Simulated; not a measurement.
Reactions of C₃H₅ClGe, SMILES `CC#[C][GeH2][Cl]`.

Calculated with an electronic-structure code (gas phase, PBE0-D4/def2-TZVP geometries, no zero-point term in ΔE). CBS: MP2 limit from def2 TZ/QZ plus the TZ coupled-cluster correction, frozen cores. This one scheme is used for every species. DFT in def2-TZVPP. Triplets are unrestricted, without spin–orbit coupling. For Ge outer-core shells are correlated without core-valence functions, which leaves a few kJ/mol of doubt a bond. Scalar relativity is left out up to krypton. Each species was taken in one conformer, which may not be the lowest.

```tsv
reaction	CCSD(T)/CBS(def2) (kJ/mol)
`CC#[C][GeH2][Cl]` + CH₃NH₂ → `CC#CNC` + `[Cl][GeH3]`	?
`CC#[C][GeH2][Cl]` + `[CH3][Al]([F])[SH]` → `C[S][Al]([CH3])[F]` + `C#[C][GeH2][Cl]`	?
`CC#[C][GeH2][Cl]` + silanol → `[SiH3][O][GeH2][Cl]` + `C#CC`	-28
`CC#[C][GeH2][Cl]` + H₂ → `C#[C][GeH2][Cl]` + CH₄	-41
`CC#[C][GeH2][Cl]` + H₂O → `CC#[C][GeH2][OH]` + HCl	?
`CC#[C][GeH2][Cl]` + `C=O` → `O=[CH][GeH2][Cl]` + `C#CC`	43
`CC#[C][GeH2][Cl]` → `C#[C][GeH2][Cl]` + `[CH2]` (triplet)	462
`CC#[C][GeH2][Cl]` + `[SH][GeH3]` → `[Cl][GeH2][S][GeH3]` + `C#CC`	-39
`CC#[C][GeH2][Cl]` + `O[SiH2]F` → `F[SiH2][O][GeH2][Cl]` + `C#CC`	-27
`CC#[C][GeH2][Cl]` + H₂ → `CC#[C][GeH3]` + HCl	52
```

**Question.** Fill in the missing values. (An estimate is asked.)

**Answer.** The calculation gave: `CC#[C][GeH2][Cl]` + CH₃NH₂ → `CC#CNC` + `[Cl][GeH3]`: +79.1 kJ/mol; `CC#[C][GeH2][Cl]` + `[CH3][Al]([F])[SH]` → `C[S][Al]([CH3])[F]` + `C#[C][GeH2][Cl]`: +49.1 kJ/mol; `CC#[C][GeH2][Cl]` + H₂O → `CC#[C][GeH2][OH]` + HCl: +48.1 kJ/mol.

Largest T1 diagnostic: 0.015, for `C=O`.

Wall times of runs on species here (2 to 12 atoms): PBE0-D4/def2-TZVPP single point (23 runs), 0.05 to 3.9 s each; PBE0-D4/def2-TZVP relaxation (23 runs), 0.15 s to 2.2 min each; CCSD(T)/def2-TZVPP single point (23 runs), 0.1 s to 4.3 min each; PBE0-D4/def2-TZVP vibrational analysis (20 runs), 0.15 s to 3.3 min each. They ran on 2 to 4 threads of various AMD EPYC, Arm Neoverse and Intel Xeon processors (where recorded). Some hosts were shared with other jobs. The program was a development build.
